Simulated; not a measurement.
Species: I3+. Configuration: [Kr] 4d10 5s2 5p2 (the NIST ground configuration).

Method: Dirac Kohn-Sham, PBE, spin-unpolarised, spherical densities, finite nucleus; open shells fill j = l - 1/2 first; Fermi nuclear charge, rms radius 4.75 fm; computed with a radial shooting solver on a logarithmic mesh with Libxc functionals.

Energy parts (hartree):
part                        energy
total                  -7116.64196
kinetic                 7543.08421
electron-nucleus      -17237.57112
Hartree                 2758.46230
exchange-correlation    -180.61735

Orbitals (lengths in bohr, moments of r in powers of bohr; r(max) is where P^2 peaks):
orbital  occ.  eigenvalue (hartree)   r(max)  small-component weight
1s1/2       2             -1212.384  0.01754                3.81e-02
2s1/2       2             -188.2574  0.09925                8.15e-03
2p1/2       2             -176.7101  0.07613                8.18e-03
2p3/2       4             -165.7316  0.08093                7.76e-03
3s1/2       2             -38.93968   0.2858                2.41e-03
3p1/2       2             -34.16433   0.2723                2.35e-03
3p3/2       4             -32.09816   0.2829                2.24e-03
3d3/2       4             -23.68401   0.2300                2.12e-03
3d5/2       6             -23.24953   0.2330                2.09e-03
4s1/2       2              -7.80107   0.6808                6.90e-04
4p1/2       2              -6.13386   0.6987                6.28e-04
4p3/2       4              -5.73099   0.7229                5.92e-04
4d3/2       4              -3.04847   0.7728                4.52e-04
4d5/2       6              -2.98500   0.7813                4.43e-04
4f5/2       0              -0.48063    1.968                7.80e-05
4f7/2       0              -0.47932    1.988                7.68e-05
5s1/2       2              -1.69740    1.654                1.36e-04
5p1/2       2              -1.28870    1.843                1.07e-04
5p3/2       0              -1.23574    1.908                1.01e-04
6s1/2       0              -0.63940    3.748                4.05e-05

The highest occupied level is 5p1/2 at -35.067 eV. Summed over all electrons, <r^2> = 34.49 bohr^2, which gives a Langevin (diamagnetic) susceptibility term of -27.3 x 10^-6 cm^3/mol. The electron density at the nucleus is 2.491e+05 e/bohr^3. For comparison, the ionisation energy in NIST's Atomic Spectra Database is 40.36 eV (measured). In exact Kohn-Sham theory the highest level is minus the ionisation energy, but local and semilocal functionals leave it too shallow, through self-interaction and a potential that decays too fast; potentials with the right tail come closer.

Beside tabulated values, note that spin-unpolarised runs miss the spin-polarisation part of the exchange energy of open shells.

Time and hardware: the calculation behind this needed 0.12 s of wall time on one thread of Arm Neoverse V2. The host was shared with other jobs, which can slow a run.
